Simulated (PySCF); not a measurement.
Spectra and structures to be paired. Method used: TDDFT PBE0/def2-SVPD, vertical, gas phase, core orbitals frozen in the response in PySCF 2.14.0, density-fitted response routines. Geometries: GFN2-xTB; one conformer of each isolated species. Triplets are in the Tamm–Dancoff approximation.

A. `[H]/N=C/[C@@H](C)CCC`
B. `C#CP(C)C=C`
C. `Cc1cscc1`
D. `CO[Si]1(N)CCC1`
E. `CS[SiH2]/C=C/[SiH3]`

Lowest singlet levels (six at most, fewer where fewer were computed) with oscillator strengths:

1. 5.24 eV (f 0.003); 6.97 eV (f 0.013); 7.44 eV (f 0.026); 7.66 eV (f 0.079); 7.72 eV (f 0.016); 7.83 eV (f 0.040); T1 4.39 eV
2. 5.73 eV (f 0.076); 5.98 eV (f 0.002); 5.99 eV (f 0.079); 6.22 eV (f 0.001); 6.50 eV (f 0.007); 6.83 eV (f 0.003); T1 3.85 eV
3. 4.51 eV (f 0.025); 5.71 eV (f 0.003); 5.75 eV (f 0.008); 6.22 eV (f 0.227); 6.29 eV (f 0.010); 6.35 eV (f 0.223); T1 4.03 eV
4. 6.21 eV (f 0.032); 6.91 eV (f 0.018); 6.99 eV (f 0.024); 7.20 eV (f 0.007); 7.33 eV (f 0.028); 7.54 eV (f 0.050); T1 5.99 eV
5. 5.23 eV (f 0.041); 5.51 eV (f 0.089); 5.92 eV (f 0.094); 6.40 eV (f 0.004); 6.57 eV (f 0.013); 6.63 eV (f 0.024); T1 4.06 eV

Question: Which spectrum belongs to which structure?

Answer: 1 = A, 2 = C, 3 = E, 4 = D, 5 = B.
- A: S1 at 5.24 eV, HOMO→LUMO (98%); Löwdin shares by element: HOMO nitrogen 58%, carbon 23% or more, hydrogen 8% or more; LUMO carbon 41% or more, nitrogen 36%, hydrogen 6% or more (atoms not listed hold the other 18%); HOMO -7.31 and LUMO -0.04 eV.
- B: S1 at 5.23 eV, HOMO→LUMO+1 (49%), HOMO→LUMO (39%); Löwdin shares by element: HOMO phosphorus 43%, carbon 33% or more (atoms not listed hold the other 24%); LUMO carbon 60% or more, phosphorus 14% (atoms not listed hold the other 26%); HOMO -6.69 and LUMO -0.29 eV.
- C: S1 at 5.73 eV, HOMO→LUMO (77%), HOMO-1→LUMO (13%); Löwdin shares by element: HOMO carbon 71% or more, sulfur 11% (atoms not listed hold the other 18%); LUMO carbon 56% or more, sulfur 22% (atoms not listed hold the other 21%); HOMO -6.75 and LUMO -0.28 eV; point group Cs.
- D: S1 at 6.21 eV, HOMO→LUMO (96%); Löwdin shares by element: HOMO carbon 40% or more, nitrogen 23%, silicon 15% (atoms not listed hold the other 22%); LUMO silicon 26%, hydrogen 23% or more, carbon 10% or more (atoms not listed hold the other 41%); HOMO -6.98 and LUMO 0.37 eV.
- E: S1 at 4.51 eV, HOMO→LUMO (98%); Löwdin shares by element: HOMO sulfur 70%, carbon 10% or more, silicon 8% or more; LUMO carbon 60% or more, silicon 11% or more, sulfur 8% (atoms not listed hold the other 22%); HOMO -6.75 and LUMO -1.16 eV.
A and B have S1 within 0.01 eV of each other; their strongest listed levels stand at 7.66 eV (f 0.079) and 5.92 eV (f 0.094).

Time and hardware: 5 timed runs behind this (TDDFT PBE0/def2-SVPD; inputs of 12 to 20 atoms) took 18 s to 1.8 min of wall time each (median 60 s), on one thread of Arm Neoverse N1 or Arm Neoverse V1 (where recorded). Some hosts were shared with other jobs.
